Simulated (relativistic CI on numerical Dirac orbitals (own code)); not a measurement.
# Electric-dipole lines of Th71+

Computed by Dirac-Coulomb-Breit CI, orbitals from a KLI potential per configuration, model QED (radiative potential, 1s self-energy scaled to tabulated hydrogen-like ionisation energies), unscaled Slater integrals (own radial code, finite nucleus).

Configuration list (outside the closed core [Ne]): 3s2 3p6 3d, 3s2 3p5 3d2, 3s 3p6 3d2, 3s2 3p6 4s, 3s2 3p6 4p, 3s2 3p6 4d, 3s2 3p5 3d 4s, 3s2 3p6 4f, 3s2 3p5 3d 4p, 3p6 3d3, 3p5 3d4, 3p5 3d3 4s. Double excitations out of closed p, d and f shells are left out; levels of such configurations are missing from the list, as are those of other unlisted configurations, and high levels can miss mixing partners. These lack a partner that the ground configuration has and come out too high: 3s2 3p5 3d 4p.

```
λ vac (Å)                      Lower                        Upper   A (s⁻¹)  E lower (eV)  E upper (eV)
   3.3421      3s2 3p6 3d 2D_5/2 [2]  3s2 3p5 3d 4s 2D°_5/2 [166]  6.01e+13        192.51       3902.28
   3.3498      3s2 3p6 3d 2D_3/2 [1]  3s2 3p5 3d 4s 2D°_3/2 [106]  7.28e+13          0.00       3701.24
   3.3515      3s2 3p6 3d 2D_3/2 [1]  3s2 3p5 3d 4s 2F°_5/2 [105]  4.59e+13          0.00       3699.41
   3.3610      3s2 3p6 3d 2D_5/2 [2]  3s2 3p5 3d 4s 2F°_7/2 [155]  6.45e+13        192.51       3881.44
   9.5899      3s2 3p6 3d 2D_3/2 [1]     3s2 3p5 3d2 2D°_3/2 [34]  2.79e+13          0.00       1292.87
   9.6165      3s2 3p6 3d 2D_5/2 [2]     3s2 3p5 3d2 2P°_3/2 [42]  1.85e+13        192.51       1481.79
   9.6791      3s2 3p6 3d 2D_5/2 [2]     3s2 3p5 3d2 2F°_7/2 [41]  1.63e+13        192.51       1473.46
   9.7133      3s2 3p6 3d 2D_5/2 [2]     3s2 3p5 3d2 2D°_5/2 [40]  1.80e+13        192.51       1468.95
   10.214  3s2 3p5 3d2 2H°_11/2 [13]       3s 3p6 3d2 2G_9/2 [54]  1.62e+13        531.29       1745.14
   10.254    3s2 3p5 3d2 2G°_7/2 [6]       3s 3p6 3d2 4F_5/2 [44]  1.77e+13        339.38       1548.52
   10.256  3s2 3p5 3d2 4G°_11/2 [23]       3s 3p6 3d2 4F_9/2 [59]  1.60e+13        708.91       1917.75
   10.268    3s2 3p5 3d2 4D°_3/2 [3]       3s 3p6 3d2 4F_3/2 [43]  9.92e+12        328.42       1535.87
   10.276    3s2 3p5 3d2 4G°_9/2 [9]       3s 3p6 3d2 4F_7/2 [51]  1.58e+13        517.46       1723.99
   10.278   3s2 3p5 3d2 4F°_7/2 [10]       3s 3p6 3d2 4F_5/2 [52]  1.05e+13        522.59       1728.96
   10.295    3s2 3p5 3d2 2P°_3/2 [7]       3s 3p6 3d2 4P_1/2 [45]  2.45e+13        371.71       1576.05
   20.954      3s2 3p6 3d 2D_5/2 [2]     3s2 3p5 3d2 2P°_3/2 [31]  2.57e+12        192.51        784.21
   21.041      3s2 3p6 3d 2D_5/2 [2]     3s2 3p5 3d2 2D°_5/2 [30]  3.23e+12        192.51        781.77
   21.099      3s2 3p6 3d 2D_3/2 [1]     3s2 3p5 3d2 2F°_5/2 [21]  2.82e+12          0.00        587.64
   21.380      3s2 3p6 3d 2D_3/2 [1]     3s2 3p5 3d2 2D°_3/2 [20]  2.36e+12          0.00        579.90
   21.989      3s2 3p6 3d 2D_5/2 [2]     3s2 3p5 3d2 2F°_7/2 [28]  9.20e+11        192.51        756.35
```

Terms are leading LS components. Brackets give the number of a level in order of energy, since labels repeat. The list gives strong lines, with weight on those to low levels, without lines whose two gauges differ by over a factor of 2.5, among the lowest 200 of 570 levels, so that lines to higher ones, which can be the strongest, are missing. Levels whose partners in the same complex of configurations lie outside the list can be far off, and so can their lines. Rates are taken at the computed energies, electric ones in the length gauge.

At this charge energies of transitions that change n are usually good to better than 1 %, and those within a shell (Δn = 0) to a few per cent.

LS names give the leading component of a level, which can be under half, so a name can repeat, a term be missing and a line seem to break the LS rules.

The calculation behind this took 0.36 s of wall time on one thread of Intel Xeon 6975P-C (Granite Rapids). The host was shared with other jobs.
